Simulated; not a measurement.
Harmonic frequencies (cm⁻¹) at PBE0-D4/def2-TZVP from the program: 140, 367, 477, 496, 610, 1737.

Q: Which molecule is it?
A. `O[SiH2]`•
B. `[F][InH]`•
C. `[F][SnH][Cl]`•
D. `B[NH]`•

A: C.

Wall-clock times of runs on species here: PBE0-D4/def2-TZVP vibrational analysis (4 runs), 14 to 52 s each. They ran on 2 threads (processor not recorded). Development build of the program.
